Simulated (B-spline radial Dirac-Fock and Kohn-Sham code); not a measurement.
Fr⁴⁺: non-radiative channels of the 3s vacancy

System: the Fr⁴⁺ ion, [Xe] 4f14 5d10 6s2 6p3.

Calculated with a radial atomic solver, using one-electron (LDA, Dirac) transition rates at Dirac-Fock energies. Kinetic energies are configuration averages from the vacuum level; the two-hole energies are estimated from single-hole states.

```csv
transition,kinetic energy (eV),width (meV),share (%)
M1-M3N3,56.52,1030,5.5
M1-M2O2,–,281,1.5
M1-M2O3,113.7,356,1.9
M1-M4N1,267.6,514,2.8
M1-M3N5,325.2,556,3.0
M1-M5N1,403.0,712,3.8
M1-M3N6,638.0,3980,21.3
M1-M3N7,646.5,4870,26.1
M1-M5N5,992.0,354,1.9
M1-M5N7,1313.9,346,1.9
```

A dash stands for an energy that rests on an unreliable hole state.

Coster-Kronig rates are the weakest part of this model and often come out 1.5 to 2.5 times too large. The listed channels hold 70 % of the non-radiative rate. Summed by principal shells, of 18.7 eV in all: MMN 77.1 %, MMO 13.7 %, MNN 6.2 %, MNO 1.4 %, MMP 1.2 %.
